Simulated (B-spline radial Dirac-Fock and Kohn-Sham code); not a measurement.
## Fm²⁺ 5f7/2: cross section and angular parameters

System: the Fm²⁺ ion, configuration 1s2 2s2 2p6 3s2 3p6 3d10 4s2 4p6 4d10 4f14 5s2 5p6 5d10 5f12 6s2 6p6; threshold 25.19 eV (orbital energy of the model). Level of theory: Dirac-Hartree-Slater photoionisation with a Latter tail; cross sections with all multipoles, angular parameters from the dipole term and its interference with E2; a B-spline atomic structure program.

For linearly polarised light dσ/dΩ = σ/(4π) [1 + β P₂(cos θ) + (δ + γ cos²θ) sin θ cos φ], with θ from the polarisation vector and φ the angle between the beam and the projection of the electron momentum on the plane normal to the polarisation.

```
hν (eV)  σ (kb)       β       γ       δ
   51.6    9070   0.466   0.003   0.008
   51.7    9090   0.464   0.003   0.008
   59.1   10700   0.384   0.001   0.009
     60   10800   0.378   0.001   0.009
   61.8   11200   0.366   0.001   0.009
   80.6   12600   0.331  -0.001   0.009
    150    3090   0.762  -0.028   0.005
    230    96.8   1.858  -0.514   0.068
    246    51.8   1.168  -0.726   0.140
    300    86.2  -0.884  -0.060   0.076
    376     183  -0.168   0.069   0.016
    541     221   0.418   0.031  -0.004
    600     208   0.529   0.013  -0.004
    770     160   0.742  -0.023   0.001
   1000     105   0.904  -0.036   0.012
   2130    18.5   1.118   0.165   0.064
   2440    12.7   1.124   0.244   0.077
   3170    5.91   1.112   0.431   0.104
   3900    3.10   1.085   0.605   0.131
   4000    2.86   1.081   0.628   0.135
   4570       ?       ?       ?       ?
   4770    1.60   1.048   0.793   0.162
   5130    1.25   1.032   0.864   0.175
   5390    1.06   1.021   0.914   0.184
 5414.7    1.04   1.020   0.919   0.185
   5850   0.798   1.001   0.998   0.201
   5950   0.752   0.997   1.016   0.204
   8790   0.182   0.888   1.430   0.303
   9060   0.162   0.879   1.462   0.312
  12000  0.0546   0.792   1.749   0.410
```

**Question.** Give the values at 4570 eV.

**Answer.** σ = 1.85 kb, β = 1.057, γ = 0.751, δ = 0.155.

Values without a named source are computed, but for edge energies of neutral atoms, which are taken from tables.
